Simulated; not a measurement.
Nudged elastic band run: C2H8AlNO

The input (input.yaml):

```yaml
crystal:
  periodic: [false, false, false]
  atoms:
    - { symbol: C, position_ang: [-1.423675, 0.482717, -0.000546] }
    - { symbol: "N", position_ang: [-0.271309, -0.223348, 0.558208] }
    - { symbol: C, position_ang: [0.810014, -0.733526, -0.428037] }
    - { symbol: O, position_ang: [0.433076, -0.61495, -1.752794] }
    - { symbol: Al, position_ang: [1.541271, 0.676137, 0.72331] }
    - { symbol: H, position_ang: [-1.086682, 1.280917, -0.643643] }
    - { symbol: H, position_ang: [-2.000228, 0.908575, 0.810871] }
    - { symbol: H, position_ang: [-2.063527, -0.175453, -0.57923] }
    - { symbol: H, position_ang: [-0.573218, -0.938289, 1.191648] }
    - { symbol: H, position_ang: [0.997052, -1.765279, -0.154081] }
    - { symbol: H, position_ang: [-0.139211, -1.32817, -2.00541] }
    - { symbol: H, position_ang: [2.348179, 0.197567, 2.006576] }
    - { symbol: H, position_ang: [1.44876, 2.198303, 0.288028] }
basis:
  gaussian: { orbitals: "6-31G*" }
hamiltonian:
  xc: hf
neb:
  order_check: false
  images: 9
  f_tol: 0.03
  max_iterations: 40
  initial_path: idpp
  final_atoms:
    - { symbol: C, position_ang: [-1.43986847, 0.43192741, -0.01310505] }
    - { symbol: "N", position_ang: [-0.28260199, -0.28169659, 0.52537325] }
    - { symbol: C, position_ang: [0.85178597, -0.66427563, -0.45903633] }
    - { symbol: O, position_ang: [0.51841826, -0.4390242, -1.78170369] }
    - { symbol: Al, position_ang: [1.48830021, 0.66032269, 0.84028993] }
    - { symbol: H, position_ang: [-2.03474534, -0.19363444, -0.67086394] }
    - { symbol: H, position_ang: [-1.10993555, 1.29456075, -0.57118976] }
    - { symbol: H, position_ang: [-2.05962767, 0.76513651, 0.80977173] }
    - { symbol: H, position_ang: [-0.57991965, -1.06054402, 1.08078336] }
    - { symbol: H, position_ang: [1.06653794, -1.70989385, -0.27113104] }
    - { symbol: H, position_ang: [-0.01693891, -1.14566414, -2.11939067] }
    - { symbol: H, position_ang: [2.26453022, 0.09664787, 2.10795802] }
    - { symbol: H, position_ang: [1.35456698, 2.21133864, 0.53714419] }
```

Command:

```bash
$ dft run input.yaml --threads 1 --pin off --max-ram 2048MiB --backend cpu --events-out ev --progress --plain --runs-dir out
```

Output, in part (warnings, iteration lines, the closing report on the highest movable image, with atoms numbered from 0):

```
NEB end point (image 0): max|allowed force component| = 9.825e-3 eV/Å (the criterion of neb.relax_end_points is 1.000e-2)
NEB end point (image 10): max|allowed force component| = 4.935e-3 eV/Å (the criterion of neb.relax_end_points is 1.000e-2)
NEB iter   1: max|band force component| = 1.583e0 eV/Å  barrier→ = 0.2590 eV  barrier← = 0.2590 eV  Δτ_max = 0.1611 Å  (374 SCF iters)
NEB iter   2: max|band force component| = 6.180e-1 eV/Å  barrier→ = 0.1337 eV  barrier← = 0.1337 eV  Δτ_max = 0.0342 Å  (280 SCF iters)
NEB iter   3: max|band force component| = 1.860e-1 eV/Å  barrier→ = 0.1251 eV  barrier← = 0.1251 eV  CI = image 5  Δτ_max = 0.0464 Å  (277 SCF iters)
NEB iter   4: max|band force component| = 7.932e-2 eV/Å  barrier→ = 0.1236 eV  barrier← = 0.1236 eV  CI = image 5  Δτ_max = 0.0156 Å  (267 SCF iters)
NEB iter   5: max|band force component| = 4.572e-2 eV/Å  barrier→ = 0.1232 eV  barrier← = 0.1232 eV  CI = image 5  Δτ_max = 0.0260 Å  (222 SCF iters)
NEB iter   6: max|band force component| = 3.486e-2 eV/Å  barrier→ = 0.1230 eV  barrier← = 0.1230 eV  CI = image 5  Δτ_max = 0.0095 Å  (250 SCF iters)
NEB iter   7: max|band force component| = 2.205e-2 eV/Å  barrier→ = 0.1230 eV  barrier← = 0.1230 eV  CI = image 5  Δτ_max = 0.0000 Å  (537 SCF iters)
Total energy: -12287.49903467 eV, -451.5572607583 hartree
Atom 0 at    -1.480202     0.327229    -0.198426 Å, force     0.003916     0.001174     0.000920 eV/Å
Atom 1 at    -0.336480    -0.374317     0.405871 Å, force    -0.002964    -0.004406     0.000163 eV/Å
Atom 2 at     0.997894    -0.516022    -0.393857 Å, force    -0.001415     0.005101    -0.009052 eV/Å
Atom 3 at     0.897967    -0.105829    -1.707734 Å, force     0.000954    -0.003851     0.006177 eV/Å
Atom 4 at     1.253136     0.619548     1.181491 Å, force     0.001708     0.001193     0.001147 eV/Å
Atom 5 at    -1.300964     0.514872    -1.246114 Å, force     0.000830    -0.000177    -0.000656 eV/Å
Atom 6 at    -1.651515     1.276028     0.291201 Å, force    -0.001124     0.001054     0.000500 eV/Å
Atom 7 at    -2.374306    -0.275715    -0.098987 Å, force    -0.001961    -0.000288     0.000276 eV/Å
Atom 8 at    -0.622275    -1.254338     0.784944 Å, force     0.000408     0.000421    -0.000585 eV/Å
Atom 9 at     1.260531    -1.564760    -0.322877 Å, force     0.000612    -0.000430     0.002292 eV/Å
Atom 10 at     0.510629    -0.786339    -2.243991 Å, force    -0.000311     0.000592    -0.000699 eV/Å
Atom 11 at     1.843187    -0.080654     2.481524 Å, force    -0.000025    -0.000160    -0.000518 eV/Å
Atom 12 at     1.022900     2.185498     1.081854 Å, force    -0.000627    -0.000223     0.000035 eV/Å
Dipole moment:    -0.621996    -0.627913    -0.257661 e Å
```

It converged. A vibrational analysis at the climbing image gives one clearly imaginary mode, 226i cm⁻¹: a first-order saddle point.

Final band (atoms are numbered from 1 in the order of the input):

```
image  path coordinate (Å)  energy (eV)  dihedral H8–C1–N2–Al5 (°)
    0                 0.00        0.000                        144
    1                 0.37        0.011                        156
    2                 0.74        0.040                        169
    3                 1.11        0.078                       -178
    4                 1.48        0.110                       -165
    5                 1.85        0.123                       -152
    6                 2.19        0.111                       -140
    7                 2.53        0.080                       -129
    8                 2.86        0.042                       -117
    9                 3.20        0.011                       -106
   10                 3.54        0.000                        -95
```

Time of the run: 2.5 min on 1 thread of Arm Neoverse V2 (shared host), peak memory 0.18 GiB.
